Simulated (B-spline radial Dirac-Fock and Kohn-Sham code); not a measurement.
Compton profile of Ra⁵⁶⁺

System: the Ra⁵⁶⁺ ion, 1s2 2s2 2p6 3s2 3p6 3d10 4s2 4p2.

Calculated with an atomic code on a B-spline grid, using the impulse approximation on configuration-average Dirac-Fock orbitals. pz is in atomic units of momentum; subshell profiles are per electron, for a selection of subshells; open shells are spread over both j values by their weights.

```tsv
pz	J total	J 1s1/2	J 3d5/2	J 4p1/2	J 4p3/2
0	1.104	0.00796	0.0257	0.0652	0.0690
0.52	1.100	0.00796	0.0257	0.0652	0.0690
0.73	1.096	0.00796	0.0257	0.0652	0.0690
1	1.090	0.00795	0.0257	0.0651	0.0689
1.4	1.076	0.00795	0.0257	0.0650	0.0687
2	1.048	0.00795	0.0257	0.0643	0.0678
2.7	1.007	0.00794	0.0257	0.0625	0.0654
3.8	0.9317	0.00792	0.0257	0.0566	0.0578
5.3	0.8273	0.00789	0.0256	0.0429	0.0414
7.4	0.7060	0.00782	0.0252	0.0218	0.0190
10	0.5886	0.00772	0.0237	0.00840	0.00816
14	0.4237	0.00750	0.0189	0.00642	0.00705
20	0.2414	0.00706	0.0102	0.00301	0.00227
28	0.1220	0.00633	0.00339	0.000527	0.000563
39	0.05483	0.00521	0.000665	0.000396	0.000469
54	0.02297	0.00377	8.49e-05	0.000224	0.000184
```

J(0) = 1.104. The 4s1/2 subshell gives the largest part, 19 %.

Mean momentum ⟨p⟩ by subshell (a.u.): 1s1/2 102, 2s1/2 36.6, 2p1/2 47.6, 2p3/2 39.3, 3s1/2 18.7, 3p1/2 22.2, 3p3/2 19.8, 3d3/2 23.7, 3d5/2 22.9, 4s1/2 11.7, 4p1/2 13.1, 4p3/2 12.2.
